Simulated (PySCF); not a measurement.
SiHBr3, SMILES Br[SiH](Br)Br. Heavy atoms are numbered as in [SiH:1]([Br:2])([Br:3])[Br:4]. Hydrogens are named by the atom that carries them.

Geometry optimised at B3LYP-D3(BJ)/def2-SVP.

These are PySCF with r2SCAN/def2-TZVP values and carry that method's errors.

Atomic charges (e), one atom of each kind:

```
atom       meta-Löwdin    IAO
---------  -----------  -----
Si1 (SiH)         0.74   0.77
Br2              -0.22  -0.22
H on Si1         -0.08  -0.11
```

Computed Mayer and Wiberg (Löwdin basis) orders of the bonds:
| bond | Mayer | Wiberg |
|---|---|---|
| Si1–Br2 | 1.20 | 1.81 |
| Si1–Br3 | 1.20 | 1.81 |
| Si1–Br4 | 1.20 | 1.81 |
